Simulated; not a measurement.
## Nudged elastic band run: AlFH$_{6}$OSi

input.yaml

```yaml
crystal:
  periodic: [false, false, false]
  atoms:
    - { symbol: Al, position_ang: [-0.006717, 0.374786, -0.059794] }
    - { symbol: O, position_ang: [-0.770133, 0.610943, 1.791194] }
    - { symbol: Si, position_ang: [-1.282294, -0.443361, 3.041179] }
    - { symbol: H, position_ang: [-1.892086, -1.583169, 2.330904] }
    - { symbol: H, position_ang: [-0.11762, -0.854166, 3.858659] }
    - { symbol: H, position_ang: [-2.26736, 0.282727, 3.875496] }
    - { symbol: H, position_ang: [0.86591, -0.951293, 0.095497] }
    - { symbol: H, position_ang: [-1.258178, 0.435394, -1.038978] }
    - { symbol: F, position_ang: [0.806254, 1.837189, 0.194005] }
    - { symbol: H, position_ang: [-0.332277, 1.450149, 2.028537] }
basis:
  gaussian: { orbitals: "6-31G*" }
hamiltonian:
  xc: b3lyp
neb:
  order_check: false
  images: 5
  f_tol: 0.05
  max_iterations: 58
  final_atoms:
    - { symbol: Al, position_ang: [-0.08314329, 0.41094692, -0.05687694] }
    - { symbol: O, position_ang: [-0.15835834, 0.27550217, 1.95279201] }
    - { symbol: Si, position_ang: [-1.3118144, -0.42118147, 3.01484843] }
    - { symbol: H, position_ang: [-1.64021845, -1.71836014, 2.39374365] }
    - { symbol: H, position_ang: [-0.66483624, -0.58436271, 4.33778035] }
    - { symbol: H, position_ang: [-2.49678726, 0.46018303, 3.12628511] }
    - { symbol: H, position_ang: [0.92622514, -0.72274504, -0.53271558] }
    - { symbol: H, position_ang: [-1.62935401, 0.36092635, -0.44853184] }
    - { symbol: F, position_ang: [0.58493252, 1.95125299, 0.15277425] }
    - { symbol: H, position_ang: [0.21885335, 1.1470369, 2.17659956] }
  initial_path:
    images:
      - { positions_ang: [[-0.006717, 0.374786, -0.059794], [-0.770133, 0.610943, 1.791194], [-1.282294, -0.443361, 3.041179], [-1.892086, -1.583169, 2.330904], [-0.11762, -0.854166, 3.858659], [-2.26736, 0.282727, 3.875496], [0.86591, -0.951293, 0.095497], [-1.258178, 0.435394, -1.038978], [0.806254, 1.837189, 0.194005], [-0.332277, 1.450149, 2.028537]] }
      - { positions_ang: [[-0.00617115, 0.2503615, -0.04055268], [-0.51170795, 0.4139162, 1.9034048], [-1.28636837, -0.4324676, 3.06125927], [-1.99528573, -1.47986927, 2.33725865], [-0.34735412, -0.94458988, 3.99823743], [-2.18029172, 0.45248918, 3.75839538], [1.02452437, -0.6248731, -0.19926849], [-1.29191809, 0.27746893, -0.95107357], [0.55107064, 1.85641598, 0.33231285], [-0.21099889, 1.39034705, 1.91672536]] }
      - { positions_ang: [[-0.00562531, 0.125937, -0.02131135], [-0.25328289, 0.2168894, 2.0156156], [-1.29044273, -0.4215742, 3.08133954], [-2.09848546, -1.37656954, 2.34361329], [-0.57708823, -1.03501375, 4.13781586], [-2.09322343, 0.62225137, 3.64129476], [1.18313873, -0.2984532, -0.49403399], [-1.32565818, 0.11954386, -0.86316915], [0.29588727, 1.87564297, 0.47062071], [-0.08972077, 1.33054511, 1.80491372]] }
      - { positions_ang: [[-0.00507946, 0.0015125, -0.00207003], [0.00514216, 0.0198626, 2.1278264], [-1.2945171, -0.41068079, 3.10141982], [-2.20168519, -1.27326981, 2.34996794], [-0.80682235, -1.12543763, 4.27739429], [-2.00615515, 0.79201355, 3.52419414], [1.3417531, 0.02796669, -0.78879948], [-1.35939828, -0.03838121, -0.77526472], [0.04070391, 1.89486995, 0.60892856], [0.03155734, 1.27074316, 1.69310207]] }
      - { positions_ang: [[-0.03110074, 0.13799064, -0.020339], [-0.04935801, 0.10507579, 2.0694816], [-1.30028286, -0.41418102, 3.07256269], [-2.01452961, -1.42163326, 2.36455984], [-0.75949365, -0.94507932, 4.29752298], [-2.16969919, 0.68140338, 3.3915578], [1.20324378, -0.22227055, -0.70343818], [-1.44938352, 0.09472131, -0.66635376], [0.22211345, 1.9136643, 0.45687712], [0.09398934, 1.22950774, 1.8542679]] }
      - { positions_ang: [[-0.05712202, 0.27446878, -0.03860797], [-0.10385818, 0.19028898, 2.01113681], [-1.30604863, -0.41768125, 3.04370556], [-1.82737403, -1.5699967, 2.37915175], [-0.71216494, -0.76472102, 4.31765166], [-2.33324322, 0.5707932, 3.25892146], [1.06473446, -0.4725078, -0.61807688], [-1.53936877, 0.22782383, -0.5574428], [0.40352298, 1.93245864, 0.30482569], [0.15642135, 1.18827232, 2.01543373]] }
      - { positions_ang: [[-0.08314329, 0.41094692, -0.05687694], [-0.15835834, 0.27550217, 1.95279201], [-1.3118144, -0.42118147, 3.01484843], [-1.64021845, -1.71836014, 2.39374365], [-0.66483624, -0.58436271, 4.33778035], [-2.49678726, 0.46018303, 3.12628511], [0.92622514, -0.72274504, -0.53271558], [-1.62935401, 0.36092635, -0.44853184], [0.58493252, 1.95125299, 0.15277425], [0.21885335, 1.1470369, 2.17659956]] }
```

Command:

```bash
$ dft run input.yaml --threads 1 --pin off --max-ram 2048MiB --backend cpu --events-out ev --progress --plain --runs-dir out
```

Output, in part (warnings, iteration lines, the closing report on the highest movable image, with atoms numbered from 0):

```
NEB end point (image 0): max|allowed force component| = 2.216e-2 eV/Å (the criterion of neb.relax_end_points is 1.000e-2)
NEB end point (image 6): max|allowed force component| = 2.178e-2 eV/Å (the criterion of neb.relax_end_points is 1.000e-2)
NEB iter   1: max|band force component| = 4.569e0 eV/Å  barrier→ = 1.4338 eV  barrier← = 1.4344 eV  Δτ_max = 0.1962 Å  (165 SCF iters)
NEB iter   2: max|band force component| = 1.884e0 eV/Å  barrier→ = 0.8003 eV  barrier← = 0.8009 eV  Δτ_max = 0.2000 Å  (127 SCF iters)
NEB iter   3: max|band force component| = 9.923e-1 eV/Å  barrier→ = 0.5799 eV  barrier← = 0.5805 eV  Δτ_max = 0.2000 Å  (126 SCF iters)
NEB iter   4: max|band force component| = 1.127e0 eV/Å  barrier→ = 0.4934 eV  barrier← = 0.4940 eV  Δτ_max = 0.0984 Å  (122 SCF iters)
NEB iter   5: max|band force component| = 8.886e-1 eV/Å  barrier→ = 0.3586 eV  barrier← = 0.3592 eV  Δτ_max = 0.0988 Å  (118 SCF iters)
NEB iter   6: max|band force component| = 1.273e0 eV/Å  barrier→ = 0.2186 eV  barrier← = 0.2192 eV  Δτ_max = 0.0500 Å  (119 SCF iters)
NEB iter   7: max|band force component| = 6.695e-1 eV/Å  barrier→ = 0.1432 eV  barrier← = 0.1438 eV  Δτ_max = 0.1000 Å  (118 SCF iters)
NEB iter   8: max|band force component| = 4.611e-1 eV/Å  barrier→ = 0.0803 eV  barrier← = 0.0809 eV  CI = image 3  Δτ_max = 0.1001 Å  (120 SCF iters)
NEB iter   9: max|band force component| = 4.221e-1 eV/Å  barrier→ = 0.0664 eV  barrier← = 0.0670 eV  CI = image 3  Δτ_max = 0.1001 Å  (118 SCF iters)
NEB iter  10: max|band force component| = 1.582e-1 eV/Å  barrier→ = 0.0433 eV  barrier← = 0.0439 eV  CI = image 3  Δτ_max = 0.1084 Å  (115 SCF iters)
NEB iter  11: max|band force component| = 1.045e-1 eV/Å  barrier→ = 0.0399 eV  barrier← = 0.0405 eV  CI = image 3  Δτ_max = 0.1331 Å  (117 SCF iters)
NEB iter  12: max|band force component| = 3.853e-1 eV/Å  barrier→ = 0.0302 eV  barrier← = 0.0308 eV  CI = image 3  Δτ_max = 0.0667 Å  (116 SCF iters)
NEB iter  13: max|band force component| = 2.293e-1 eV/Å  barrier→ = 0.0220 eV  barrier← = 0.0226 eV  CI = image 3  Δτ_max = 0.1318 Å  (117 SCF iters)
NEB iter  14: max|band force component| = 1.007e-1 eV/Å  barrier→ = 0.0167 eV  barrier← = 0.0173 eV  CI = image 3  Δτ_max = 0.1039 Å  (118 SCF iters)
NEB iter  15: max|band force component| = 2.480e-1 eV/Å  barrier→ = 0.0205 eV  barrier← = 0.0211 eV  CI = image 3  Δτ_max = 0.0520 Å  (114 SCF iters)
NEB iter  16: max|band force component| = 1.417e-1 eV/Å  barrier→ = 0.0169 eV  barrier← = 0.0175 eV  CI = image 3  Δτ_max = 0.0521 Å  (117 SCF iters)
NEB iter  17: max|band force component| = 2.221e-1 eV/Å  barrier→ = 0.0151 eV  barrier← = 0.0157 eV  CI = image 3  Δτ_max = 0.0261 Å  (115 SCF iters)
NEB iter  18: max|band force component| = 1.208e-1 eV/Å  barrier→ = 0.0141 eV  barrier← = 0.0147 eV  CI = image 3  Δτ_max = 0.0520 Å  (117 SCF iters)
NEB iter  19: max|band force component| = 5.875e-2 eV/Å  barrier→ = 0.0118 eV  barrier← = 0.0124 eV  CI = image 3  Δτ_max = 0.0599 Å  (116 SCF iters)
NEB iter  20: max|band force component| = 5.633e-2 eV/Å  barrier→ = 0.0095 eV  barrier← = 0.0101 eV  CI = image 3  Δτ_max = 0.0604 Å  (115 SCF iters)
NEB iter  21: max|band force component| = 6.521e-2 eV/Å  barrier→ = 0.0072 eV  barrier← = 0.0078 eV  CI = image 3  Δτ_max = 0.0303 Å  (116 SCF iters)
NEB iter  22: max|band force component| = 5.801e-2 eV/Å  barrier→ = 0.0060 eV  barrier← = 0.0066 eV  CI = image 3  Δτ_max = 0.0303 Å  (115 SCF iters)
NEB iter  23: max|band force component| = 4.201e-2 eV/Å  barrier→ = 0.0050 eV  barrier← = 0.0056 eV  CI = image 3  Δτ_max = 0.0302 Å  (119 SCF iters)
NEB iter  24: max|band force component| = 4.892e-2 eV/Å  barrier→ = 0.0041 eV  barrier← = 0.0047 eV  CI = image 3  Δτ_max = 0.0605 Å  (23 SCF iters)
NEB iter  25: max|band force component| = 6.634e-2 eV/Å  barrier→ = 0.0032 eV  barrier← = 0.0038 eV  CI = image 3  Δτ_max = 0.0302 Å  (24 SCF iters)
NEB iter  26: max|band force component| = 1.064e0 eV/Å  barrier→ = 0.0028 eV  barrier← = 0.0034 eV  CI = image 5  Δτ_max = 0.0221 Å  (118 SCF iters)
NEB iter  27: max|band force component| = 1.818e-1 eV/Å  barrier→ = 0.0033 eV  barrier← = 0.0039 eV  CI = image 3  Δτ_max = 0.0606 Å  (113 SCF iters)
NEB iter  28: max|band force component| = 1.136e0 eV/Å  barrier→ = 0.0027 eV  barrier← = 0.0033 eV  CI = image 5  Δτ_max = 0.1094 Å  (115 SCF iters)
NEB iter  29: max|band force component| = 3.020e-1 eV/Å  barrier→ = 0.0107 eV  barrier← = 0.0113 eV  CI = image 3  Δτ_max = 0.0868 Å  (115 SCF iters)
NEB iter  30: max|band force component| = 8.334e-1 eV/Å  barrier→ = 0.0037 eV  barrier← = 0.0043 eV  CI = image 4  Δτ_max = 0.1868 Å  (116 SCF iters)
NEB iter  31: max|band force component| = 6.636e-1 eV/Å  barrier→ = 0.0062 eV  barrier← = 0.0068 eV  CI = image 3  Δτ_max = 0.1087 Å  (118 SCF iters)
NEB iter  32: max|band force component| = 6.410e-2 eV/Å  barrier→ = 0.0042 eV  barrier← = 0.0048 eV  CI = image 3  Δτ_max = 0.0569 Å  (118 SCF iters)
NEB iter  33: max|band force component| = 4.547e-1 eV/Å  barrier→ = 0.0036 eV  barrier← = 0.0042 eV  CI = image 4  Δτ_max = 0.0960 Å  (118 SCF iters)
NEB iter  34: max|band force component| = 4.034e-1 eV/Å  barrier→ = 0.0044 eV  barrier← = 0.0050 eV  CI = image 3  Δτ_max = 0.0783 Å  (111 SCF iters)
NEB iter  35: max|band force component| = 3.118e-2 eV/Å  barrier→ = 0.0041 eV  barrier← = 0.0047 eV  CI = image 3  Δτ_max = 0.0000 Å  (238 SCF iters)
Total energy: -19339.39679300 eV, -710.7097234288 hartree
Atom 0 at    -0.059016     0.388606    -0.092472 Å, force    -0.006974    -0.015032     0.014378 eV/Å
Atom 1 at    -0.529409     0.525635     1.860156 Å, force    -0.016092    -0.029376     0.014363 eV/Å
Atom 2 at    -1.273726    -0.438503     3.061886 Å, force     0.014158     0.030227    -0.002748 eV/Å
Atom 3 at    -1.690913    -1.657868     2.344807 Å, force     0.001477     0.002101    -0.002755 eV/Å
Atom 4 at    -0.285302    -0.726727     4.126758 Å, force     0.001996    -0.006881    -0.004829 eV/Å
Atom 5 at    -2.429615     0.298127     3.622772 Å, force    -0.003038    -0.000367    -0.002285 eV/Å
Atom 6 at     0.878191    -0.899237    -0.150670 Å, force     0.002099     0.007129    -0.007779 eV/Å
Atom 7 at    -1.471380     0.416044    -0.827996 Å, force     0.001208     0.000546    -0.005415 eV/Å
Atom 8 at     0.722843     1.877525     0.074617 Å, force     0.006263     0.006363     0.004163 eV/Å
Atom 9 at    -0.116174     1.375598     2.096842 Å, force    -0.001096     0.005292    -0.007092 eV/Å
Dipole moment:    -0.327954    -0.154624     0.983071 e Å
```

It converged. The band force fell under the threshold earlier too, but the program's further tests of the path sent the band on. The top lies less than 8 meV above the higher end, about what the thresholds resolve: the motion is nearly free. A vibrational analysis at the climbing image gives no mode beyond 40i cm⁻¹: the surface is too flat there to confirm a saddle point.

Final band:

| image | path coordinate (Å) | energy (kJ/mol) |
| --- | --- | --- |
| 0 | 0.00 | 0.0 |
| 1 | 0.25 | 0.1 |
| 2 | 0.50 | 0.3 |
| 3 | 0.76 | 0.4 |
| 4 | 1.14 | 0.3 |
| 5 | 1.51 | 0.1 |
| 6 | 1.89 | -0.1 |

The run took 8.6 min on 1 thread of Arm Neoverse V2, with other jobs on the host, peak memory 0.17 GiB.
